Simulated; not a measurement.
Reactions of `FC[SiH3]`.

Program: an electronic-structure code. Geometries: PBE0-D4/def2-TZVP. ΔE: electronic, gas phase. CCSD(T)/CBS adds triple-zeta CCSD(T) − MP2 to the extrapolated MP2 energy (def2 sets, frozen cores). This one scheme is used for every species. DFT in def2-TZVPP. def2 core potentials past Kr. For Hf, I, Se outer-core shells are correlated without core-valence functions, which leaves a few kJ/mol of doubt a bond. Scalar relativity is left out up to krypton. One conformer a species, not always the lowest. Close contacts that the SMILES don't draw, and that count in the energies: Al···F 2.00 Å in `FC[S][AlH2]`; H···Al 2.00 Å in `C[SiH]([AlH2])N[SiH3]`.

```json
{"reaction": "`FC[SiH3]` + `[AlH2][SH]` → `FC[S][AlH2]` + SiH₄", "MP2/CBS(def2) (kJ/mol)": "14", "ωB97X-V (kJ/mol)": "16", "HF/CBS(def2) (kJ/mol)": "28", "PBE-D4 (kJ/mol)": "21", "CCSD(T)/CBS(def2) (kJ/mol)": "17"}
{"reaction": "`FC[SiH3]` + `C[NH][AlH][F]` → `C[N]([SiH3])[AlH][F]` + `CF`", "MP2/CBS(def2) (kJ/mol)": "-78", "ωB97X-V (kJ/mol)": "-68", "HF/CBS(def2) (kJ/mol)": "-74", "PBE-D4 (kJ/mol)": "-62", "CCSD(T)/CBS(def2) (kJ/mol)": "-73"}
{"reaction": "`FC[SiH3]` + `C=N` → `C=NC[SiH3]` + H–F", "MP2/CBS(def2) (kJ/mol)": "-69", "ωB97X-V (kJ/mol)": "-43", "HF/CBS(def2) (kJ/mol)": "-29", "PBE-D4 (kJ/mol)": "-51", "CCSD(T)/CBS(def2) (kJ/mol)": "-56"}
{"reaction": "`FC[SiH3]` + `CO[Si](O)(O)O` → `CO[Si](O)(O)O[SiH3]` + `CF`", "MP2/CBS(def2) (kJ/mol)": "-138", "ωB97X-V (kJ/mol)": "-131", "HF/CBS(def2) (kJ/mol)": "-159", "PBE-D4 (kJ/mol)": "-116", "CCSD(T)/CBS(def2) (kJ/mol)": "-135"}
{"reaction": "`FC[SiH3]` + `C[SiH](N)[AlH2]` → `C[SiH]([AlH2])N[SiH3]` + `CF`", "MP2/CBS(def2) (kJ/mol)": "-103", "ωB97X-V (kJ/mol)": "-93", "HF/CBS(def2) (kJ/mol)": "-87", "PBE-D4 (kJ/mol)": "-93", "CCSD(T)/CBS(def2) (kJ/mol)": "-98"}
{"reaction": "`FC[SiH3]` + `[SiH3]CI` → `FC[SiH2]CI` + SiH₄", "MP2/CBS(def2) (kJ/mol)": "-8", "ωB97X-V (kJ/mol)": "-7", "HF/CBS(def2) (kJ/mol)": "-1", "PBE-D4 (kJ/mol)": "-8", "CCSD(T)/CBS(def2) (kJ/mol)": "-7"}
{"reaction": "`FC[SiH3]` + `[OH][Hf]([Cl])([Cl])[Cl]` → `[SiH3][O][Hf]([Cl])([Cl])[Cl]` + `CF`", "MP2/CBS(def2) (kJ/mol)": "-139", "ωB97X-V (kJ/mol)": "-129", "HF/CBS(def2) (kJ/mol)": "-155", "PBE-D4 (kJ/mol)": "-117", "CCSD(T)/CBS(def2) (kJ/mol)": "-135"}
{"reaction": "`FC[SiH3]` + `BCS` → `BCSC[SiH3]` + H–F", "MP2/CBS(def2) (kJ/mol)": "-92", "ωB97X-V (kJ/mol)": "-59", "HF/CBS(def2) (kJ/mol)": "-40", "PBE-D4 (kJ/mol)": "-65", "CCSD(T)/CBS(def2) (kJ/mol)": "-76"}
{"reaction": "`FC[SiH3]` + `OCBF` → `OC([SiH3])BF` + `CF`", "MP2/CBS(def2) (kJ/mol)": "-16", "ωB97X-V (kJ/mol)": "-10", "HF/CBS(def2) (kJ/mol)": "-5", "PBE-D4 (kJ/mol)": "-15", "CCSD(T)/CBS(def2) (kJ/mol)": "-13"}
{"reaction": "`FC[SiH3]` + `NC(Cl)=[Se]` → `[SiH3]NC(Cl)=[Se]` + `CF`", "MP2/CBS(def2) (kJ/mol)": "-79", "ωB97X-V (kJ/mol)": "-64", "HF/CBS(def2) (kJ/mol)": "-70", "PBE-D4 (kJ/mol)": "-59", "CCSD(T)/CBS(def2) (kJ/mol)": "-72"}
```

Largest T1 diagnostic: 0.016, for `NC(Cl)=[Se]`.

Wall-clock times of runs on species here (2 to 15 atoms): PBE-D4/def2-TZVPP single point (24 runs), 0.2 to 4.3 s each on 2 to 4 threads, plus one NVIDIA H100 GPU for 3 of the runs; PBE0-D4/def2-TZVPP single point (24 runs), 0.15 to 6 s each on 2 to 4 threads, plus one NVIDIA H100 GPU for 3 of the runs; wB97X-V/def2-TZVPP single point (24 runs), 0.4 to 13 s each on 2 to 4 threads, plus one NVIDIA H100 GPU for 3 of the runs; CCSD(T)/def2-TZVPP single point (24 runs), 0.25 s to 11 min each on 2 to 4 threads, plus one NVIDIA H100 GPU for 5 of the runs; PBE0-D4/def2-TZVP relaxation (24 runs), 0.76 s to 2.6 min each on 2 to 4 threads, plus one NVIDIA H100 GPU for 4 of the runs; PBE0-D4/def2-TZVP vibrational analysis (16 runs), 1.2 s to 3.3 min each on 2 to 4 threads, plus one NVIDIA H100 GPU for one of the runs. They ran on various AMD EPYC, Arm Neoverse and Intel Xeon processors (where recorded). Some hosts and some GPUs were shared with other jobs. The program was a development build.
